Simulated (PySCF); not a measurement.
PySCF input file for C7H8O, SMILES COc1ccccc1, PBE/def2-TZVP. The structure is a stationary point at r2SCAN-D4/def2-SVP. The values are those of a single conformer.

```python
import numpy as np
from pyscf import gto, scf, dft, lo
from pyscf.data import radii

mol = gto.M(
    atom='''
    C     0.32238373   -2.75745218   -0.00000000
    O    -0.67121510   -1.75825476    0.00000000
    C    -0.27634644   -0.46032135   -0.00000000
    C    -1.30758283    0.49561744    0.00000000
    C    -0.99975983    1.85303832   -0.00000000
    C     0.33468679    2.28217004   -0.00000000
    C     1.35437587    1.33007146   -0.00000000
    C     1.06321831   -0.04001486    0.00000001
    H    -0.20480399   -3.72025894    0.00000000
    H     0.96307287   -2.69716763   -0.89858179
    H     0.96307286   -2.69716763    0.89858179
    H    -2.34125332    0.14021495    0.00000000
    H    -1.81134360    2.58697458    0.00000000
    H     0.57332663    3.34896414   -0.00000000
    H     2.40115095    1.64916102   -0.00000000
    H     1.88064477   -0.76333569    0.00000000
    ''',
    basis='def2-TZVP',
    charge=0,
    spin=0,
    symmetry=True,
    max_memory=1600,
    verbose=4,
)
mf = dft.RKS(mol, xc='pbe').density_fit(auxbasis='def2-universal-jkfit')
mf.grids.level = 3
mf.conv_tol = 1e-10
mf.max_cycle = 100
mf.kernel()
mf.analyze()

# [left out here: the lines that compute and print the populations, bond orders and multipoles]
```

It prints:

```
[...]
pop of  1 O 2py           1.25561
pop of  1 O 2pz           1.79680
pop of  1 O 3px           0.00429
pop of  1 O 3py           0.00524
pop of  1 O 3pz           0.00399
pop of  1 O 4px           0.00016
pop of  1 O 4py           0.00012
pop of  1 O 4pz           0.00028
pop of  1 O 3dxy          0.00286
pop of  1 O 3dyz          0.00048
pop of  1 O 3dz^2         0.00260
pop of  1 O 3dxz          0.00165
pop of  1 O 3dx2-y2       0.00181
pop of  1 O 4dxy          0.00015
pop of  1 O 4dyz          0.00004
pop of  1 O 4dz^2         0.00027
pop of  1 O 4dxz          0.00008
pop of  1 O 4dx2-y2       0.00007
pop of  1 O 4f-3          0.00020
pop of  1 O 4f-2          0.00001
pop of  1 O 4f-1          0.00020
pop of  1 O 4f+0          0.00015
pop of  1 O 4f+1          0.00012
pop of  1 O 4f+2          0.00006
pop of  1 O 4f+3          0.00024
pop of  2 C 1s            1.99986
pop of  2 C 2s            0.92061
pop of  2 C 3s            0.00496
pop of  2 C 4s            0.00062
pop of  2 C 5s            0.00015
pop of  2 C 2px           1.03134
pop of  2 C 2py           0.82421
pop of  2 C 2pz           0.99282
pop of  2 C 3px           0.00627
pop of  2 C 3py           0.00615
pop of  2 C 3pz           0.00120
pop of  2 C 4px           0.00065
pop of  2 C 4py           0.00124
pop of  2 C 4pz           0.00012
pop of  2 C 3dxy          0.00175
pop of  2 C 3dyz          0.00340
pop of  2 C 3dz^2         0.00195
pop of  2 C 3dxz          0.00093
pop of  2 C 3dx2-y2       0.00095
pop of  2 C 4dxy          0.00074
pop of  2 C 4dyz          0.00003
pop of  2 C 4dz^2         0.00011
pop of  2 C 4dxz          0.00006
pop of  2 C 4dx2-y2       0.00080
pop of  2 C 4f-3          0.00055
pop of  2 C 4f-2          0.00003
pop of  2 C 4f-1          0.00068
pop of  2 C 4f+0          0.00051
pop of  2 C 4f+1          0.00060
pop of  2 C 4f+2          0.00004
pop of  2 C 4f+3          0.00036
pop of  3 C 1s            1.99985
pop of  3 C 2s            0.98331
pop of  3 C 3s            0.00385
pop of  3 C 4s            0.00059
pop of  3 C 5s            0.00008
pop of  3 C 2px           1.07556
pop of  3 C 2py           1.02844
pop of  3 C 2pz           1.04036
pop of  3 C 3px           0.00396
pop of  3 C 3py           0.00622
pop of  3 C 3pz           0.00254
pop of  3 C 4px           0.00079
pop of  3 C 4py           0.00088
pop of  3 C 4pz           0.00013
pop of  3 C 3dxy          0.00141
pop of  3 C 3dyz          0.00041
pop of  3 C 3dz^2         0.00203
pop of  3 C 3dxz          0.00047
pop of  3 C 3dx2-y2       0.00094
pop of  3 C 4dxy          0.00040
pop of  3 C 4dyz          0.00010
pop of  3 C 4dz^2         0.00010
pop of  3 C 4dxz          0.00011
pop of  3 C 4dx2-y2       0.00074
pop of  3 C 4f-3          0.00066
pop of  3 C 4f-2          0.00002
pop of  3 C 4f-1          0.00048
pop of  3 C 4f+0          0.00033
pop of  3 C 4f+1          0.00053
pop of  3 C 4f+2          0.00005
pop of  3 C 4f+3          0.00044
pop of  4 C 1s            1.99985
pop of  4 C 2s            0.98228
pop of  4 C 3s            0.00369
pop of  4 C 4s            0.00037
pop of  4 C 5s            0.00006
pop of  4 C 2px           1.06219
pop of  4 C 2py           1.05280
pop of  4 C 2pz           0.99169
pop of  4 C 3px           0.00441
pop of  4 C 3py           0.00450
pop of  4 C 3pz           0.00158
pop of  4 C 4px           0.00068
pop of  4 C 4py           0.00075
pop of  4 C 4pz           0.00019
pop of  4 C 3dxy          0.00055
pop of  4 C 3dyz          0.00069
pop of  4 C 3dz^2         0.00199
pop of  4 C 3dxz          0.00049
pop of  4 C 3dx2-y2       0.00150
pop of  4 C 4dxy          0.00079
pop of  4 C 4dyz          0.00008
pop of  4 C 4dz^2         0.00008
pop of  4 C 4dxz          0.00006
pop of  4 C 4dx2-y2       0.00019
pop of  4 C 4f-3          0.00062
pop of  4 C 4f-2          0.00002
pop of  4 C 4f-1          0.00048
pop of  4 C 4f+0          0.00028
pop of  4 C 4f+1          0.00049
pop of  4 C 4f+2          0.00002
pop of  4 C 4f+3          0.00039
pop of  5 C 1s            1.99985
pop of  5 C 2s            0.98004
pop of  5 C 3s            0.00365
pop of  5 C 4s            0.00036
pop of  5 C 5s            0.00006
pop of  5 C 2px           1.02187
pop of  5 C 2py           1.08490
pop of  5 C 2pz           1.03404
pop of  5 C 3px           0.00498
pop of  5 C 3py           0.00379
pop of  5 C 3pz           0.00273
pop of  5 C 4px           0.00077
pop of  5 C 4py           0.00070
pop of  5 C 4pz           0.00019
pop of  5 C 3dxy          0.00135
pop of  5 C 3dyz          0.00045
pop of  5 C 3dz^2         0.00197
pop of  5 C 3dxz          0.00048
pop of  5 C 3dx2-y2       0.00069
pop of  5 C 4dxy          0.00030
pop of  5 C 4dyz          0.00014
pop of  5 C 4dz^2         0.00008
pop of  5 C 4dxz          0.00006
pop of  5 C 4dx2-y2       0.00066
pop of  5 C 4f-3          0.00060
pop of  5 C 4f-2          0.00002
pop of  5 C 4f-1          0.00055
pop of  5 C 4f+0          0.00030
pop of  5 C 4f+1          0.00041
pop of  5 C 4f+2          0.00003
pop of  5 C 4f+3          0.00039
pop of  6 C 1s            1.99985
pop of  6 C 2s            0.98221
pop of  6 C 3s            0.00367
pop of  6 C 4s            0.00037
pop of  6 C 5s            0.00006
pop of  6 C 2px           1.08706
pop of  6 C 2py           1.02439
pop of  6 C 2pz           0.99367
pop of  6 C 3px           0.00391
pop of  6 C 3py           0.00489
pop of  6 C 3pz           0.00170
pop of  6 C 4px           0.00067
pop of  6 C 4py           0.00080
pop of  6 C 4pz           0.00020
pop of  6 C 3dxy          0.00117
pop of  6 C 3dyz          0.00080
pop of  6 C 3dz^2         0.00199
pop of  6 C 3dxz          0.00039
pop of  6 C 3dx2-y2       0.00087
pop of  6 C 4dxy          0.00040
pop of  6 C 4dyz          0.00005
pop of  6 C 4dz^2         0.00008
pop of  6 C 4dxz          0.00010
pop of  6 C 4dx2-y2       0.00058
pop of  6 C 4f-3          0.00058
pop of  6 C 4f-2          0.00002
pop of  6 C 4f-1          0.00043
pop of  6 C 4f+0          0.00028
pop of  6 C 4f+1          0.00054
pop of  6 C 4f+2          0.00003
pop of  6 C 4f+3          0.00041
pop of  7 C 1s            1.99985
pop of  7 C 2s            0.98266
pop of  7 C 3s            0.00353
pop of  7 C 4s            0.00044
pop of  7 C 5s            0.00008
pop of  7 C 2px           1.05074
pop of  7 C 2py           1.06103
pop of  7 C 2pz           1.07249
pop of  7 C 3px           0.00439
pop of  7 C 3py           0.00339
pop of  7 C 3pz           0.00368
pop of  7 C 4px           0.00092
pop of  7 C 4py           0.00092
pop of  7 C 4pz           0.00018
pop of  7 C 3dxy          0.00063
pop of  7 C 3dyz          0.00044
pop of  7 C 3dz^2         0.00206
pop of  7 C 3dxz          0.00039
pop of  7 C 3dx2-y2       0.00129
pop of  7 C 4dxy          0.00075
pop of  7 C 4dyz          0.00009
pop of  7 C 4dz^2         0.00010
pop of  7 C 4dxz          0.00011
pop of  7 C 4dx2-y2       0.00026
pop of  7 C 4f-3          0.00058
pop of  7 C 4f-2          0.00003
pop of  7 C 4f-1          0.00051
pop of  7 C 4f+0          0.00037
pop of  7 C 4f+1          0.00050
pop of  7 C 4f+2          0.00003
pop of  7 C 4f+3          0.00038
pop of  8 H 1s            0.85591
pop of  8 H 2s            0.00514
pop of  8 H 3s            0.00280
pop of  8 H 2px           0.00023
pop of  8 H 2py           0.00053
pop of  8 H 2pz           0.00006
pop of  9 H 1s            0.88324
pop of  9 H 2s            0.00449
pop of  9 H 3s            0.00277
pop of  9 H 2px           0.00029
pop of  9 H 2py           0.00015
pop of  9 H 2pz           0.00059
pop of  10 H 1s           0.88324
pop of  10 H 2s           0.00449
pop of  10 H 3s           0.00277
pop of  10 H 2px          0.00029
pop of  10 H 2py          0.00015
pop of  10 H 2pz          0.00059
pop of  11 H 1s           0.86306
pop of  11 H 2s           0.00540
pop of  11 H 3s           0.00278
pop of  11 H 2px          0.00059
pop of  11 H 2py          0.00014
pop of  11 H 2pz          0.00024
pop of  12 H 1s           0.87000
pop of  12 H 2s           0.00473
pop of  12 H 3s           0.00264
pop of  12 H 2px          0.00039
pop of  12 H 2py          0.00033
pop of  12 H 2pz          0.00022
pop of  13 H 1s           0.87234
pop of  13 H 2s           0.00460
pop of  13 H 3s           0.00259
pop of  13 H 2px          0.00009
pop of  13 H 2py          0.00062
pop of  13 H 2pz          0.00028
pop of  14 H 1s           0.87150
pop of  14 H 2s           0.00469
pop of  14 H 3s           0.00262
pop of  14 H 2px          0.00060
pop of  14 H 2py          0.00012
pop of  14 H 2pz          0.00023
pop of  15 H 1s           0.87178
pop of  15 H 2s           0.00400
pop of  15 H 3s           0.00247
pop of  15 H 2px          0.00050
pop of  15 H 2py          0.00028
pop of  15 H 2pz          0.00035
 [note: PySCF takes these on meta-Lowdin orbitals]
 ** Mulliken atomic charges  **
charge of    0C =     -0.14101
charge of    1O =     -0.29637
charge of    2C =      0.19630
charge of    3C =     -0.15576
charge of    4C =     -0.11379
charge of    5C =     -0.14641
charge of    6C =     -0.11216
charge of    7C =     -0.19285
charge of    8H =      0.13533
charge of    9H =      0.10847
charge of   10H =      0.10847
charge of   11H =      0.12778
charge of   12H =      0.12170
charge of   13H =      0.11947
charge of   14H =      0.12023
charge of   15H =      0.12061
Dipole moment(X, Y, Z, Debye):  0.90667, -0.93575, -0.00000
Mulliken charges [-0.2369 -0.1938  0.2879 -0.1908 -0.0779 -0.1273 -0.1191 -0.2379  0.1398
  0.1247  0.1247  0.0967  0.1005  0.0991  0.1026  0.1077] spin [0. 0. 0. 0. 0. 0. 0. 0. 0. 0. 0. 0. 0. 0. 0. 0.]
lowdin charges [-0.3517  0.269  -0.2631 -0.1215 -0.1448 -0.1634 -0.1466 -0.1492  0.1183
  0.1107  0.1107  0.1494  0.1459  0.1431  0.1453  0.1478] spin [0. 0. 0. 0. 0. 0. 0. 0. 0. 0. 0. 0. 0. 0. 0. 0.]
meta_lowdin charges [-0.141  -0.2964  0.1963 -0.1558 -0.1138 -0.1464 -0.1122 -0.1928  0.1353
  0.1085  0.1085  0.1278  0.1217  0.1195  0.1202  0.1206] spin [0. 0. 0. 0. 0. 0. 0. 0. 0. 0. 0. 0. 0. 0. 0. 0.]
IAO charges [-0.2221 -0.3013  0.1948 -0.1842 -0.1447 -0.176  -0.1413 -0.2226  0.1666
  0.1359  0.1359  0.1587  0.1519  0.1495  0.1503  0.1486] spin [0. 0. 0. 0. 0. 0. 0. 0. 0. 0. 0. 0. 0. 0. 0. 0.]
bond order C1-O2: Mayer 0.973, Wiberg (Lowdin) 1.476
bond order C1-C3: Mayer -0.014, Wiberg (Lowdin) 0.197
bond order O2-C3: Mayer 1.160, Wiberg (Lowdin) 1.574
bond order O2-C4: Mayer 0.016, Wiberg (Lowdin) 0.163
bond order C3-C4: Mayer 1.359, Wiberg (Lowdin) 1.456
bond order C3-C5: Mayer 0.023, Wiberg (Lowdin) 0.238
bond order C4-C5: Mayer 1.457, Wiberg (Lowdin) 1.617
bond order C4-C6: Mayer 0.042, Wiberg (Lowdin) 0.240
bond order C5-C6: Mayer 1.387, Wiberg (Lowdin) 1.564
bond order C3-C7: Mayer 0.031, Wiberg (Lowdin) 0.238
bond order C4-C7: Mayer 0.075, Wiberg (Lowdin) 0.113
bond order C5-C7: Mayer 0.046, Wiberg (Lowdin) 0.245
bond order C6-C7: Mayer 1.442, Wiberg (Lowdin) 1.602
bond order O2-C8: Mayer 0.016, Wiberg (Lowdin) 0.145
bond order C3-C8: Mayer 1.297, Wiberg (Lowdin) 1.480
bond order C4-C8: Mayer 0.041, Wiberg (Lowdin) 0.221
bond order C5-C8: Mayer 0.054, Wiberg (Lowdin) 0.107
bond order C6-C8: Mayer 0.046, Wiberg (Lowdin) 0.238
bond order C7-C8: Mayer 1.394, Wiberg (Lowdin) 1.577
bond order C1-H9: Mayer 0.966, Wiberg (Lowdin) 0.930
bond order C1-H10: Mayer 0.956, Wiberg (Lowdin) 0.927
bond order C1-H11: Mayer 0.956, Wiberg (Lowdin) 0.927
bond order C4-H12: Mayer 0.968, Wiberg (Lowdin) 0.820
bond order C5-H13: Mayer 0.964, Wiberg (Lowdin) 0.826
bond order C6-H14: Mayer 0.960, Wiberg (Lowdin) 0.829
bond order C7-H15: Mayer 0.948, Wiberg (Lowdin) 0.825
bond order C8-H16: Mayer 0.946, Wiberg (Lowdin) 0.813
dipole / D [ 0.9067 -0.9358 -0.    ] traceless quadrupole (Buckingham) / D A [[ 1.3259 -3.8272 -0.    ]
 [-3.8272  7.1465  0.    ]
 [-0.      0.     -8.4724]]
ESP charges [-0.2048 -0.2875  0.5409 -0.4521  0.0562 -0.3232 -0.0741 -0.3159  0.1422
  0.0954  0.0954  0.1787  0.1078  0.1644  0.1342  0.1425]
```

The run converged.
